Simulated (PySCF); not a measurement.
**Spin-rotation constants: `C=C/C=C(\Cl)[C@H](C)C=C`, C8H11Cl**

Geometry:
```
atom   x (Å)   y (Å)   z (Å)
  C1   3.808  -0.266  -0.676
  C2   2.746   0.005   0.078
  C3   1.397   0.026  -0.432
  C4   0.293   0.287   0.273
 Cl5   0.384   0.631   1.967
  C6  -1.100   0.294  -0.295
  C7  -1.782   1.649  -0.068
  C8  -1.907  -0.809   0.334
  C9  -2.384  -1.844  -0.328
 H10   3.714  -0.491  -1.725
 H11   4.805  -0.274  -0.270
 H12   2.870   0.227   1.129
 H13   1.282  -0.189  -1.486
 H14  -1.020   0.110  -1.370
 H15  -1.186   2.446  -0.505
 H16  -2.765   1.648  -0.533
 H17  -1.899   1.844   0.995
 H18  -2.078  -0.705   1.397
 H19  -2.962  -2.614   0.155
 H20  -2.221  -1.965  -1.387
```

Method used: GIAO HF/pcSseg-1 magnetisability, rotational g tensor and spin-rotation constants, non-relativistic, gas phase (PySCF). Geometry: GFN2-xTB.

(1) Give the nuclear spin-rotation constants along the inertial axes (H = +C I·J) beside the isotropic shieldings.

## Answers

(1) Rotational constants 1.9353, 0.8170, 0.7081 GHz. A star marks the isotopologue with that one atom substituted, in its own axes.
| atom | isotope | Caa (kHz) | Cbb (kHz) | Ccc (kHz) | mean (kHz) | σ (ppm) |
| --- | --- | --- | --- | --- | --- | --- |
| Cl5 | 35Cl | 0.523 | 0.089 | 0.095 | 0.236 | 856.4 |
| H10 | 1H | -0.195 | 0.040 | -0.056 | -0.071 | 26.6 |
| H11 | 1H | 0.106 | -0.075 | -0.067 | -0.012 | 26.6 |
| H12 | 1H | -0.175 | 0.047 | -0.048 | -0.059 | 25.0 |
| H13 | 1H | -0.186 | 0.044 | -0.055 | -0.066 | 25.8 |
| H14 | 1H | -0.204 | 0.001 | -0.053 | -0.086 | 29.4 |
| H15 | 1H | -0.124 | -0.095 | -0.018 | -0.079 | 31.1 |
| H16 | 1H | -0.010 | -0.085 | -0.068 | -0.055 | 31.1 |
| H17 | 1H | -0.212 | 0.003 | -0.061 | -0.090 | 30.3 |
| H18 | 1H | -0.189 | 0.022 | -0.031 | -0.066 | 25.8 |
| H19 | 1H | -0.084 | -0.089 | 0.012 | -0.054 | 27.0 |
| H20 | 1H | -0.205 | 0.025 | -0.041 | -0.074 | 26.9 |
| C1 | 13C* | 0.675 | 0.276 | 0.135 | 0.362 | 67.8 |
| C2 | 13C* | 0.728 | 0.310 | 0.137 | 0.392 | 53.4 |
| C3 | 13C* | 0.613 | 0.306 | 0.158 | 0.359 | 61.6 |
| C4 | 13C* | 0.629 | 0.340 | 0.186 | 0.385 | 41.6 |
| C6 | 13C* | 0.341 | 0.138 | 0.125 | 0.202 | 146.8 |
| C7 | 13C* | 0.264 | 0.117 | 0.093 | 0.158 | 171.4 |
| C8 | 13C* | 0.472 | 0.303 | 0.267 | 0.347 | 44.2 |
| C9 | 13C* | 0.424 | 0.239 | 0.242 | 0.302 | 73.4 |

For the geometry as given, no vibrational averaging.

The PySCF run behind this (20 atoms in its input) needed 26 s (wall time) on one thread of Intel Xeon 6975P-C, with a peak memory of 0.97 GiB. The host was shared, so the time is rough.
